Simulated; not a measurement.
One group Y is varied and pulled off as a radical: Y-Te(OH). Isolated molecules, 0 K electronic values unless said otherwise. Each species was relaxed from one start; no search for lower structures was made at this level. In the def2 sets, heavy atoms carry core potentials. Strings in code marks are SMILES.

All values below come from CAM-B3LYP-D3(BJ)/def2-TZVP // B3LYP-D3(BJ)/def2-SVP.

| species | HOMO (eV) | HOMO–LUMO gap (eV) |
|---|---|---|
| group removed as a radical (`[Te]O`) | – | – |
| Y = methyl (`C[Te]O` (C–Te–O–H torsion 91°)) | ? | 6.75 |
| Y = tert-butyl | -7.23 | 6.68 |
| Y = benzyl | -7.30 | 6.63 |
| Y = phenyl | -7.16 | ? |
| Y = 2,2,2-trifluoroethyl | -7.84 | 6.86 |

Question: Fill in the missing entries.

Answer: 
- Y = methyl (`C[Te]O` (C–Te–O–H torsion 91°)), HOMO (eV): -7.32
- Y = phenyl, HOMO–LUMO gap (eV): 6.35
